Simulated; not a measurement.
All-electron atom: Po in [Hg] 6p4.

Method: non-relativistic Kohn-Sham, PBEsol, spin-polarised, spherical densities, point nucleus; open shells are filled with parallel spins first (spin-orbit coupling, left out, can overturn this in heavy ions); relativity is left out, which matters for an element this heavy; computed with a radial shooting solver on a logarithmic mesh with Libxc functionals.

Energy parts (hartree):
| part | energy |
|---|---|
| total | -20675.5631 |
| kinetic | 20670.4583 |
| electron-nucleus | -49175.0471 |
| Hartree | 8201.2466 |
| exchange-correlation | -372.2208 |

Orbitals (lengths in bohr, moments of r in powers of bohr):
orbital,occ.,eigenvalue (hartree),<1/r>,<r>
1s up,1,-3052.108,83.43,0.01802
1s down,1,-3052.107,83.43,0.01802
2s up,1,-517.4100,19.70,0.07569
2s down,1,-517.4096,19.70,0.07569
2p up,3,-498.8061,19.74,0.06390
2p down,3,-498.8053,19.74,0.06390
3s up,1,-124.8087,7.681,0.1900
3s down,1,-124.8081,7.681,0.1900
3p up,3,-115.8964,7.641,0.1806
3p down,3,-115.8957,7.641,0.1806
3d up,5,-99.24299,7.581,0.1572
3d down,5,-99.24232,7.581,0.1572
4s up,1,-28.44329,3.404,0.4133
4s down,1,-28.44217,3.404,0.4133
4p up,3,-24.48967,3.321,0.4151
4p down,3,-24.48847,3.321,0.4151
4d up,5,-17.16952,3.152,0.4172
4d down,5,-17.16825,3.152,0.4172
4f up,7,-7.19272,2.859,0.4204
4f down,7,-7.19134,2.860,0.4203
5s up,1,-5.02440,1.483,0.9023
5s down,1,-5.02130,1.483,0.9022
5p up,3,-3.65119,1.381,0.9608
5p down,3,-3.64785,1.381,0.9603
5d up,5,-1.38258,1.130,1.158
5d down,5,-1.37586,1.134,1.154
6s up,1,-0.50300,0.5452,2.325
6s down,1,-0.46244,0.5492,2.318
6p up,3,-0.22976,0.4429,2.847
6p down,1,-0.18796,0.4389,2.894

The highest occupied level is 6p down at -5.115 eV. The spin density at the nucleus is -0.9275 e/bohr^3 (1s -0.0718, 2s 0.0119, 3s 0.0172, 4s -0.0087, 5s 0.0346, 6s -0.9107). For comparison, the ionisation energy in NIST's Atomic Spectra Database is 8.418 eV (measured). In exact Kohn-Sham theory the highest level is minus the ionisation energy, but local and semilocal functionals leave it too shallow, through self-interaction and a potential that decays too fast; potentials with the right tail come closer. Spin moment in Bohr magnetons: 2. The density falls to 0.001 e/bohr^3 at r = 4.79 bohr. Summed over all electrons, <r^2> = 80.18 bohr^2, which gives a Langevin (diamagnetic) susceptibility term of -63.5 x 10^-6 cm^3/mol. Virial ratio -V/T = 2.00025.

The run behind this took 0.31 s (wall time) on one thread (processor not recorded).
